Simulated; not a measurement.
The numbers below are computed, except where a source is named.
All-electron atom: the fermium ion Fm25+ in [Xe] 4f14 5d7. Code: a radial shooting solver on a logarithmic mesh with Libxc functionals. Model: scalar-relativistic Kohn-Sham, SCAN, spin-polarised, spherical densities, finite nucleus; open shells are filled with parallel spins first (spin-orbit coupling, left out, can overturn this in heavy ions); meta-GGA in the generalised Kohn-Sham scheme; Fermi nuclear charge, rms radius 5.89 fm (estimated from 0.836 A^(1/3) + 0.57 fm).

Radial electron density D(r) = 4 pi r^2 rho(r):

r (bohr)  D(r) (e/bohr)  spin D(r)
0.001267          45.51  -0.000281
0.00165           60.50  -0.000364
0.002148          78.47  -0.000458
0.002797          98.62  -0.000551
0.003642          119.0  -0.000626
0.004743          136.6  -0.000656
0.006176          147.3  -0.000598
0.008042          148.0  -0.000351
0.01047           139.6   0.000479
0.01363           130.1    0.00344
0.0179            133.3     0.0145
0.0233            157.5     0.0493
0.03035           190.3      0.146
0.03951           201.0      0.366
0.05145           177.6      0.743
0.067             159.7       1.13
0.08724           182.3       1.09
0.1136            194.3      0.375
0.1479            148.9     0.0313
0.1926            125.1       1.35
0.2508            145.6       2.26
0.3266            114.6      0.433
0.4286            59.30      0.962
0.5582            43.65       5.53
0.7268            27.78       5.90
0.9464            7.816       2.13
1.232            0.7775      0.249
1.605           0.02168    0.00767
2.089         0.0001205  0.0000443

D(r) has 4 maxima, at r = 0.00719, 0.0374, 0.106, 0.257 bohr, and minima at 0.0150, 0.0659, 0.185 bohr, inside which lie 1.81, 10.70, 30.24 electrons.

The calculation behind this took 0.28 s on one thread (processor not recorded).
